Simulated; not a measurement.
A set of 12 reactions (ligand exchange), with CCSD(T)/CBS values in kJ/mol:

| reaction | ΔE |
| --- | --- |
| `NCBCl` + CH₃NH₂ → `CNBCN` + HCl | -41.6 |
| `[BH2][GaH][SiH3]` + `CNCN` → `BN(C)CN` + `[SiH3][GaH2]` | -162.4 |
| `[CH3][GeH]([OH])[F]` + `N=C=O` → `[CH3][GeH]([F])[N]=C=O` + H₂O | -14.4 |
| `CCOB(F)F` + `CC(=O)O` → `CC(=O)OB(F)F` + `CCO` | 46.9 |
| `[SiH3]O[SiH](S)Cl` + CH₃NH₂ → `CN[SiH](S)Cl` + `O[SiH3]` | 51.5 |
| `O[SiH](F)[SiH2]Cl` + NH₃ → `N[SiH](O)F` + `[SiH3]Cl` | -88.1 |
| `CC(=S)[SiH2]O` + `OC=S` → `O[SiH2]OC=S` + `CC=S` | -93.3 |
| `[SiH3][Al]1[CH2][SiH2]1` + `C=C[Si](O)(O)O` → `C=C[Si](O)(O)O[SiH3]` + `[CH2]1[AlH][SiH2]1` | -85.9 |
| `C[CH2][Ga]([CH3])[Cl]` + NH₃ → `[CH3][Ga]([NH2])[Cl]` + `CC` | -60.8 |
| `O[SiH](F)[SiH2]Cl` + `CC[NH][GeH3]` → `CC[N]([GeH3])[SiH2]Cl` + `O[SiH2]F` | -93.9 |
| `C=N[SiH2]F` + HBr → `C=N[SiH2]Br` + H–F | 46.6 |
| `C[SiH2]C[AsH2]` + CH₃OH → `CO[AsH2]` + `C[SiH2]C` | -4.9 |

Calculated with an electronic-structure code (gas phase, PBE0-D4/def2-TZVP geometries, no zero-point term in ΔE). CCSD(T)/CBS is the MP2 limit (def2-TZVPP, def2-QZVPP) plus CCSD(T) − MP2 in def2-TZVPP, frozen cores. This one scheme is used for every species. DFT in def2-TZVPP. B3LYP here is the variant with VWN-RPA as its local correlation; programs differ in this. For As, Br, Ga, Ge outer-core shells are correlated without core-valence functions, which leaves a few kJ/mol of doubt a bond. Scalar relativity is left out up to krypton. One conformer a species, not always the lowest.

Q: Give the mean, mean absolute and largest difference (level minus CCSD(T)/CBS, kJ/mol) for: PBE-D4, r2SCAN-D4, B3LYP-D4, ωB97X-V, B2PLYP, PBE, r2SCAN, MP2/def2-TZVPP, SCS-MP2/def2-TZVPP, CCSD/def2-TZVPP, CCSD(T)/def2-TZVPP, HF/def2-QZVPP, SCS-MP2/def2-QZVPP, CCSD/CBS(def2). (An estimate is asked.)

A: the program gave:
```
             level  mean  mean absolute  largest
            PBE-D4   8.0           10.6     26.7
         r2SCAN-D4   3.2            5.6     11.9
          B3LYP-D4   0.8            4.1    -10.2
           ωB97X-V   1.0            3.7     -9.1
            B2PLYP  -0.9            5.1    -11.5
               PBE   8.5           11.3     32.1
            r2SCAN   3.4            6.1     14.1
    MP2/def2-TZVPP  -3.6            4.1    -13.3
SCS-MP2/def2-TZVPP  -4.0            5.3    -10.8
   CCSD/def2-TZVPP  -1.2            3.1      8.5
CCSD(T)/def2-TZVPP  -0.6            2.2      5.8
     HF/def2-QZVPP  -5.9           13.6    -28.7
SCS-MP2/def2-QZVPP  -3.8            5.0    -12.9
    CCSD/CBS(def2)  -0.5            2.0     -4.7
```

The largest T1 diagnostic in the set is 0.018, for `N=C=O` (customary mark 0.02).

CCSD(T)/CBS is a level of theory with its own doubt, and the functionals carry their triple-zeta basis error, so these figures describe this set and don't rank the functionals.

Wall-clock times of runs on species here (2 to 16 atoms): PBE-D4/def2-TZVPP single point (45 runs), 0.2 to 8.5 s each on 2 to 4 threads, plus one NVIDIA H100 GPU for 3 of the runs; r2SCAN-D4/def2-TZVPP single point (45 runs), 0.45 to 15 s each on 2 to 4 threads, plus one NVIDIA H100 GPU for 3 of the runs; MP2/def2-QZVPP single point (34 runs), 3.7 to 40 s each on 2 to 4 threads, plus one NVIDIA H100 GPU for 4 of the runs; PBE0-D4/def2-TZVP vibrational analysis (39 runs), 0.8 s to 4.2 min each on 2 to 4 threads, plus one NVIDIA H100 GPU for 3 of the runs. They ran on various AMD EPYC, Arm Neoverse and Intel Xeon processors (where recorded). Some hosts and some GPUs were shared with other jobs. The program was a development build.
